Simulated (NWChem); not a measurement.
System: AlH$_{5}$SO$_{3}$; SMILES of its parts S.[OH][Al]([OH])[OH]

```xyz
10

Al    -0.0298     0.6668     0.0450
O      1.6351     0.8315     0.4993
H      2.2216     1.3549    -0.0692
O     -0.5650     1.5524    -1.3357
H     -1.5075     1.5996    -1.5564
O     -1.1138     0.2210     1.3577
H     -1.1218     0.7429     2.1765
S      0.0292    -1.8695    -0.3923
H      1.2703    -1.7220     0.1581
H     -0.5931    -1.5719     0.8123
```
Atoms are numbered in this order, from 1.

Computed with NWChem. All runs use the structure optimised with PBE-D3(BJ)/def2-SVP.

### Question
Among these, which level gives the highest value of “dipole (D)”?
A. PBE0/aug-pcseg-1
B. PBE0/STO-3G
C. PBE0/def2-SVP
D. PBE0/pcseg-1

### Answer
A, PBE0/aug-pcseg-1. Values: PBE0/STO-3G 1.04; PBE0/pcseg-1 1.07; PBE0/def2-SVP 1.11; PBE0/aug-pcseg-1 1.23
